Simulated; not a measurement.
Species: U. Configuration: [Rn] 5f4 7s2 (not the ground configuration). Method: Dirac Kohn-Sham, LDA (Slater exchange, Perdew-Wang correlation), spin-unpolarised, spherical densities, finite nucleus; open shells are shared between the two j in proportion to 2j + 1; Fermi nuclear charge, rms radius 5.8571 fm; computed with a radial shooting solver on a logarithmic mesh with Libxc functionals.

Unscreened Slater integrals over Kohn-Sham orbitals (hartree). Large and small components are both included.

integral            value
F0(5f7/2,5f7/2)   0.55074
F2(5f7/2,5f7/2)   0.25718
F4(5f7/2,5f7/2)   0.16330
F6(5f7/2,5f7/2)   0.11834
F0(5f7/2,5f5/2)   0.56581
F2(5f7/2,5f5/2)   0.26568
F4(5f7/2,5f5/2)   0.16903
G2(5f7/2,5f5/2)   0.26538
G4(5f7/2,5f5/2)   0.16889
G6(5f7/2,5f5/2)   0.12251
F0(5f7/2,7s1/2)   0.26730
G3(5f7/2,7s1/2)  0.025733
F0(5f7/2,6p3/2)   0.49245
F2(5f7/2,6p3/2)   0.22446
G2(5f7/2,6p3/2)   0.16753
G4(5f7/2,6p3/2)   0.11903
F0(5f5/2,5f5/2)   0.58170
F2(5f5/2,5f5/2)   0.27498
F4(5f5/2,5f5/2)   0.17535
F0(5f5/2,7s1/2)   0.26952
G3(5f5/2,7s1/2)  0.022914
F0(5f5/2,6p3/2)   0.50301
F2(5f5/2,6p3/2)   0.22729
G2(5f5/2,6p3/2)   0.16570
G4(5f5/2,6p3/2)   0.11849
F0(7s1/2,7s1/2)   0.21540
F0(7s1/2,6p3/2)   0.26541
G1(7s1/2,6p3/2)  0.029840
F0(6p3/2,6p3/2)   0.46688
F2(6p3/2,6p3/2)   0.25372

Time and hardware: the run behind this took 0.28 s of wall time on one thread (processor not recorded).
